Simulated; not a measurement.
The gradient vanishes at this geometry of AlHF.

```xyz
3

Al     0.0000     0.0000    -0.0220
H      0.0000     0.0000     1.6995
F      0.0000     0.0000    -1.6775
```
Charge 0, spin multiplicity 2.

Task: Minimum or saddle, according to r2SCAN0/def2-TZVP, unrestricted as run?

Result: Saddle of order 2, 1022i, 1022i cm⁻¹. Modes (cm⁻¹): 1022i, 1022i, 780, 1294. The lowest imaginary mode moves mainly H2. Stepping along it and relaxing lowers the energy by 1.11 eV: the bonds are kept, in a shape that is bent, 115° (that point against this one: Al–H 1.60 against 1.72 Å; sorted bond angles differing by up to 65°), and the point group is then Cs (minimum). At the final point <S²> = 0.76.
